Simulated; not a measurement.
Values are calculated unless marked as measured or tabulated.
Sb I, 51 electrons, occupied as [Kr] 4d10 5s2 5p2.75 4f0.25 (fractional occupations, a model configuration).

Code: a radial shooting solver on a logarithmic mesh with Libxc functionals. Model: scalar-relativistic Kohn-Sham, LDA (Slater exchange, Perdew-Wang correlation), spin-polarised, spherical densities, finite nucleus; open shells are filled with parallel spins first (spin-orbit coupling, left out, can overturn this in heavy ions); Fermi nuclear charge, rms radius 4.6802 fm.

Energy parts (hartree):
| part | energy |
|---|---|
| total | -6475.77207 |
| kinetic | 6770.79084 |
| electron-nucleus | -15664.06144 |
| Hartree | 2582.06364 |
| exchange-correlation | -164.56512 |

Orbitals (lengths in bohr, moments of r in powers of bohr; r(90%) holds 90 % of the orbital's charge):
\begin{tabular}{lrrrrr}
orbital & occ. & eigenvalue (hartree) & r(90%) & <1/r> & <r^2> \\ \hline
1s up & 1 & -1112.416 & 0.0511 & 54.26 & 0.001096 \\
1s down & 1 & -1112.413 & 0.0511 & 54.26 & 0.001096 \\
2s up & 1 & -169.3643 & 0.190 & 12.40 & 0.01776 \\
2s down & 1 & -169.3632 & 0.190 & 12.40 & 0.01776 \\
2p up & 3 & -152.1513 & 0.174 & 11.91 & 0.01402 \\
2p down & 3 & -152.1495 & 0.174 & 11.91 & 0.01402 \\
3s up & 1 & -33.23328 & 0.487 & 4.415 & 0.1253 \\
3s down & 1 & -33.23118 & 0.487 & 4.415 & 0.1253 \\
3p up & 3 & -27.62058 & 0.494 & 4.205 & 0.1257 \\
3p down & 3 & -27.61828 & 0.494 & 4.205 & 0.1257 \\
3d up & 5 & -19.02712 & 0.481 & 3.975 & 0.1108 \\
3d down & 5 & -19.02500 & 0.481 & 3.975 & 0.1108 \\
4s up & 1 & -5.51829 & 1.14 & 1.762 & 0.7079 \\
4s down & 1 & -5.51369 & 1.14 & 1.762 & 0.7073 \\
4p up & 3 & -3.79588 & 1.25 & 1.604 & 0.8311 \\
4p down & 3 & -3.79058 & 1.25 & 1.605 & 0.8293 \\
4d up & 5 & -1.29761 & 1.60 & 1.291 & 1.268 \\
4d down & 5 & -1.28706 & 1.59 & 1.297 & 1.249 \\
5s up & 1 & -0.56116 & 3.24 & 0.5871 & 5.519 \\
5s down & 1 & -0.50614 & 3.25 & 0.5928 & 5.495 \\
5p up & 2.75 & -0.25893 & 4.23 & 0.4565 & 9.054 \\
5p down & 0 & -0.20300 & 4.43 & 0.4483 & 9.719 \\
4f up & 0.25 & -0.00688 & 50.5 & 0.02700 & 1606 \\
4f down & 0 & -0.00626 & 50.9 & 0.02685 & 1630 \\
\end{tabular}

The highest occupied level is 4f up at -0.187 eV. The configuration is held as typed, so some empty levels lie below it. The spin density at the nucleus is -1.869 e/bohr^3 (1s -0.208, 2s 0.054, 3s -0.005, 4s -0.039, 5s -1.671). The electron density at the nucleus is 2.142e+05 e/bohr^3 (large components only).

Time and hardware: the calculation behind this needed 0.28 s of wall time on one thread (processor not recorded).
